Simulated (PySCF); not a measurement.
**[Sm(Cp)]+ at several levels of theory**

Computed with PySCF 2.14.0 (density fitting, no spin-orbit coupling) at the geometry relaxed with PBE0:

```xyz
11
[Sm(Cp)]+ (singlet in the valence; each metal's 4f electrons, 6 of them, lie in its core potential, out of spins and levels)
Sm    0.0000    0.0000   -0.6959
C     1.2070    0.0000    1.7380
C     0.3730    1.1479    1.7380
C    -0.9765    0.7094    1.7380
C    -0.9765   -0.7094    1.7380
C     0.3730   -1.1479    1.7380
H     2.2974    0.0000    1.8000
H     0.7099    2.1849    1.8000
H    -1.8586    1.3504    1.8000
H    -1.8586   -1.3504    1.8000
H     0.7099   -2.1849    1.8000
```

| level | basis | state | HOMO (eV) | gap (eV) | charge on Sm1 (e) | population of f-type functions on Sm1 (polarisation alone where 4f lies in the core) | dipole about the centre of mass (D) | largest force component (eV/Å) |
| --- | --- | --- | --- | --- | --- | --- | --- | --- |
| PBE0 | Sm lcecp-0-SVP with ECP52, C def2-SVP, H def2-SVP | singlet | – | – | 1.09 | 0.02 | 6.07 | 0.01 |
| TPSS | the same | singlet | – | – | 1.04 | 0.02 | 5.81 | 0.39 |
| PBE | the same | singlet | – | – | 1.00 | 0.02 | 5.66 | 0.29 |

In the lcecp rows the 4f levels are missing from HOMO and gap, and the state counts the valence alone.

Charges are Mulliken's, which hang on the basis. The relaxation used the grid (50, 194), these runs (75, 302) or, all-electron (x2c bases, spin-free X2C Hamiltonian), (99, 590).

**Question.** What does PBE0 with Sm lcecp-0-TZVP with ECP52, C def2-TZVP, H def2-TZVP give here?

**Answer.** state singlet, charge on Sm1 (e) 1.32, population of f-type functions on Sm1 (polarisation alone where 4f lies in the core) 0.02, dipole about the centre of mass (D) 6.03, largest force component (eV/Å) 0.34. Time: 39 s on 2 threads of Arm Neoverse V1, with other jobs on the host, from free ions and atoms.

An lcecp potential fixes the number of 4f electrons, so in runs with it no electron can move into or out of that shell.
